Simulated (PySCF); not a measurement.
Species: (OMe)3Zr-S-SiH3, C₃H₁₂O₃SSiZr (singlet state).
Cartesian coordinates in Å at the PBE0-D3(BJ)/def2-SVP level; atoms count from 1:
```xyz
21
C3H12O3SSiZr angstrom
Zr     0.187    0.235    0.363
O     -0.767    0.540   -1.269
C     -1.432    0.750   -2.464
O      1.469   -1.174    0.153
C      2.410   -2.185    0.088
O      1.012    1.822    1.047
C      1.655    2.974    1.465
S     -1.510   -0.454    2.044
Si    -2.741   -1.624    0.755
H     -2.501    0.953   -2.283
H     -1.009    1.613   -3.007
H     -1.359   -0.136   -3.119
H      2.555   -2.526   -0.952
H      2.090   -3.055    0.688
H      3.387   -1.846    0.476
H      2.727    2.947    1.204
H      1.574    3.089    2.560
H      1.210    3.870    0.997
H     -3.439   -2.669    1.561
H     -1.932   -2.317   -0.300
H     -3.772   -0.790    0.065
```

Level of theory: TDDFT wB97X-D/def2-SVPD, vertical, gas phase, core orbitals frozen in the response, def2 core potentials past Kr (PySCF 2.14.0, density-fitted response routines). Spin–orbit coupling is left out.

Kohn–Sham orbitals with the atoms that hold most of them (Löwdin shares over 4%, at most four atoms; ? is withheld):

```
orbital  ε (eV)                           atoms
 LUMO+2    1.52  Zr1 59%, S8 13%, O4 7%, Si9 5%
 LUMO+1    1.23   Zr1 53%, S8 9%, O6 7%, Si9 5%
   LUMO    1.14  Zr1 53%, S8 13%, Si9 8%, O2 6%
   HOMO       ?                               ?
 HOMO-1   -9.53                               ?
 HOMO-2   -9.98   O4 27%, O2 21%, O6 18%, C5 7%
 HOMO-3  -10.21   O2 26%, O6 18%, O4 11%, C3 7%
```

(1) Which atoms hold the HOMO, and with what shares?

(2) Give the leading atoms of the HOMO-1.

(3) What is the HOMO energy, and the HOMO–LUMO gap?

Answers

(1) S8 (bonded to Si and Zr) 69%; Si9 (bonded to S and 3 H) 11%; Zr1 (bonded to 3 O and S) 5%; H21 (bonded to Si) 4%.

(2) S8 (bonded to Si and Zr) 59%; Si9 (bonded to S and 3 H) 12%; Zr1 (bonded to 3 O and S) 10%; H20 (bonded to Si) 6%.

(3) ε(HOMO) = -8.73 eV; the gap is 9.87 eV (0.3627 hartree).

Question: How does S1 compare with the orbital gap of 9.87 eV?

Answer: S1 is at 5.23 eV (f = 0.0009), 4.64 eV below the gap, made of HOMO→LUMO (79%), HOMO→LUMO+1 (14%). Without the coupling terms of the response equations the lowest excitation would equal the gap.

For S1 the Löwdin share of zirconium is 5% in HOMO and 53% in LUMO (ligand-to-metal charge transfer by this measure).

Next come S2 at 5.80 eV (f 0.057), HOMO→LUMO+2 (62%), HOMO→LUMO+1 (16%); S3 at 6.08 eV (f 0.033), HOMO→LUMO+3 (62%), HOMO→LUMO+7 (12%), HOMO→LUMO+6 (10%); S4 at 6.11 eV (f 0.0034), HOMO-1→LUMO (67%), HOMO→LUMO+1 (9%); S5 at 6.18 eV (f 0.0094), HOMO→LUMO+1 (30%), HOMO→LUMO+7 (21%), HOMO→LUMO+2 (18%).

Cost: the TDDFT wB97X-D/def2-SVPD run behind this (21 atoms in its input) took 2.1 min of wall time on one thread of Intel Xeon 6975P-C, with a peak memory of 1.7 GiB. The host was shared, so the time is rough.
